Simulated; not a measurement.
Charge is removed step by step from the 6d level of Bh, starting from [Rn] 5f14 6d5 7s2. Calculated with a radial shooting solver on a logarithmic mesh with Libxc functionals: scalar-relativistic Kohn-Sham, BLYP, spin-unpolarised, spherical densities, finite nucleus; Fermi nuclear charge, rms radius 5.97 fm (estimated from 0.836 A^(1/3) + 0.57 fm).

removed (e)  E - E(0) (eV)  eigenvalue (eV)  E minus straight line (eV)
0                    0.000           -4.292                       0.000
0.125                0.598           -5.274                      -0.458
0.25                 1.320           -6.285                      -0.792
0.375                2.170           -7.322                      -0.998
0.5                  3.152           -8.384                      -1.072
0.625                4.267           -9.471                      -1.013
0.75                 5.520          -10.580                      -0.816
0.875                6.913          -11.710                      -0.479
1                    8.448          -12.862                       0.000

Removing the whole electron costs 8.448 eV by Delta-SCF, against 4.292 eV from minus the eigenvalue at the starting occupation. Slater's transition state (half an electron removed) gives 8.384 eV. Integrating minus the eigenvalue over the occupation (Janak's theorem) gives 8.448 eV. In this scalar-relativistic scheme the density is built from large components alone, so the theorem holds only approximately. The mean slope of the eigenvalue, de/dn, is 8.57 eV per electron. Ionisation energy of Bh in the NIST Atomic Spectra Database: 7.7 eV (semi-empirical).

Beside tabulated values, note that spin-unpolarised runs miss the spin-polarisation part of the exchange energy of open shells, and scalar-relativistic runs lack spin-orbit coupling.

Run times: 9 timed runs behind this needed 0.2 to 0.21 s of wall time each (median 0.2 s), on one thread (processor not recorded).
